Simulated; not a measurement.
Polarisability of the seaborgium ion Sg6+, [Rn] 5f14, at imaginary frequency. Method: scalar-relativistic Kohn-Sham, LDA (Slater exchange, Perdew-Wang correlation), spin-polarised, spherical densities, finite nucleus; Fermi nuclear charge, rms radius 5.97 fm (estimated from 0.836 A^(1/3) + 0.57 fm); computed with a radial shooting solver on a logarithmic mesh with Libxc functionals. Response by self-consistent Sternheimer equations with the Hartree and adiabatic LDA kernel, the relativistic mass of each level held fixed and spin-orbit coupling left out.

w (hartree)  alpha1(iw) (bohr^3)  alpha2(iw) (bohr^5)
0.00266                    2.979                3.849
0.0143                     2.979                3.849
0.0360                     2.978                3.849
0.0697                     2.975                3.847
0.118                      2.969                3.844
0.186                      2.956                3.835
0.280                      2.928                3.816
0.413                      2.870                3.777
0.605                      2.759                3.698
0.892                      2.548                3.536
1.35                       2.184                3.214
2.12                       1.645                2.622
3.59                       1.015                1.727
6.94                      0.4549               0.7826
17.5                      0.1113               0.1828

Static values: alpha1 = 2.979 bohr^3 (0.4414 angstrom^3; uncoupled 5.736), alpha2 = 3.849 bohr^5, alpha3 = 17.36 bohr^7. C6 = 16.56, C8 = 121.8, triple-dipole C9 = 34.82 atomic units. One-pole (London) frequency 4 C6 / (3 alpha1^2) = 2.489 hartree, against 3.648 for minus the highest occupied eigenvalue.

Timing: the run behind this took 4.1 s (wall time) on one thread (processor not recorded).
